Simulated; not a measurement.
The multiplicity was assumed; other spin states weren't computed. def2 core potentials replace the inner electrons of Mo, W. The geometry has C4v symmetry (within 0.05 Å) and had no frequency check at the DFT level, so a distortion to lower symmetry isn't ruled out.

Cartesian coordinates (Å):
```xyz
18

Mo     0.0005    -0.0016     1.0678
W     -0.0005     0.0018    -1.0653
O      2.0901    -0.0038     1.1152
O      2.0767    -0.0002    -1.1149
C      2.6954    -0.0027     0.0029
H      3.7992    -0.0041    -0.0094
O      0.0025     2.0878     1.1196
O      0.0014     2.0791    -1.1105
C      0.0025     2.6955     0.0086
H      0.0035     3.7993    -0.0013
O     -2.0890     0.0001     1.1174
O     -2.0779     0.0037    -1.1127
C     -2.6954     0.0024     0.0057
H     -3.7992     0.0036    -0.0055
O     -0.0014    -2.0913     1.1129
O     -0.0025    -2.0755    -1.1171
C     -0.0025    -2.6954     0.0000
H     -0.0036    -3.7991    -0.0135
```
Charge 0, spin multiplicity 1.

**Question.** What is the computed total energy, dipole moment, LUMO, vertical ionisation energy (Delta-SCF), HOMO and HOMO–LUMO gap (PBE-D3(BJ)/def2-TZVP // r2SCAN-D4/def2-SVP)?

**Answer.** 
| Item | Value |
|---|---|
| total energy | -24270.42 eV |
| dipole moment | 0.045 e·Å |
| LUMO | -2.14 eV |
| vertical ionisation energy (Delta-SCF) | 7.01 eV |
| HOMO | -4.62 eV |
| HOMO–LUMO gap | 2.48 eV |
